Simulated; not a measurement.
Abridged output of a molecular run:

```
Functional definition: HF
1230 factors; integrals over basis functions are off by at most 1.2e-3 eV
mean field evaluation 1: about -63817.0142 eV, gradient 3.9e1 eV
mean field evaluation 2: about -63817.0207 eV, gradient 3.9e1 eV
mean field evaluation 4: about -63821.1365 eV, gradient 4.0e0 eV
mean field evaluation 8: about -63821.1968 eV, gradient 2.5e-4 eV
mean field -63821.19682270 eV, -2345.3857236731 hartree, gradient 1.3e-6 eV, S^2 0.000000; 0 other end points of the search recorded, 0 dependent functions left out
17 core orbitals not correlated: weight in the atoms' cores, before any rotation towards them, 1.000 or more for the frozen orbitals, at most 0.000 for the correlated occupied ones
reference -63821.19682270 eV, -2345.3857236731 hartree; 18, 18 occupied and 87, 87 virtual orbitals, 1230 factors
second order -19.94122489 eV of doubles, -0.00000000 eV of singles
cycle   1  -20.04243263 eV  change   -1.0e-1 eV  update   1.3e-1
cycle   2  -20.77544794 eV  change   -7.3e-1 eV  update   4.1e-2
cycle   3  -20.92960094 eV  change   -1.5e-1 eV  update   2.3e-2
cycle   4  -20.92809794 eV  change    1.5e-3 eV  update   6.8e-3
cycle   5  -20.93123406 eV  change   -3.1e-3 eV  update   3.6e-3
cycle   6  -20.93102112 eV  change    2.1e-4 eV  update   1.1e-3
cycle   7  -20.93089923 eV  change    1.2e-4 eV  update   5.2e-4
cycle   8  -20.93087701 eV  change    2.2e-5 eV  update   1.7e-4
cycle   9  -20.93082440 eV  change    5.3e-5 eV  update   6.5e-5
cycle  10  -20.93078848 eV  change    3.6e-5 eV  update   2.1e-5
perturbative correction -0.76799450 eV, -0.0282232774 hartree
Total energy: -63842.89560568 eV, -2346.1831392399 hartree
```

Its atoms:

```xyz
11

C     2.371    0.699   -1.888
C     1.472    0.569   -1.091
Ga    0.025    0.279    0.137
N    -0.294    1.668    1.254
Si   -1.277   -1.725    0.233
H     3.166    0.820   -2.589
H    -1.016    1.676    1.953
H     0.235    2.523    1.241
H    -0.417   -2.889    0.580
H    -1.912   -2.000   -1.085
H    -2.353   -1.621    1.256
```

(1) Which basis set was used?
A. def2-TZVPP
B. cc-pV(T+d)Z
C. def2-SVP
D. def2-QZVPP

(2) Write the keys of the input that set method, charge and spin (a neutral closed shell needs none for the last two).

## Answers

(1) C. It gives 122 functions.

(2) 
```yaml
correlation: {method: ccsd_t}
```

Wall times of runs on this molecule (11 atoms): CCSD(T)/def2-SVP single point, 1.9 s; CCSD(T)/def2-TZVPP single point, 3.7 s. They ran on one NVIDIA H100 GPU, with 2 threads of AMD EPYC 7R13. The hosts and some GPUs were shared, so the times are rough. The program was a development build.
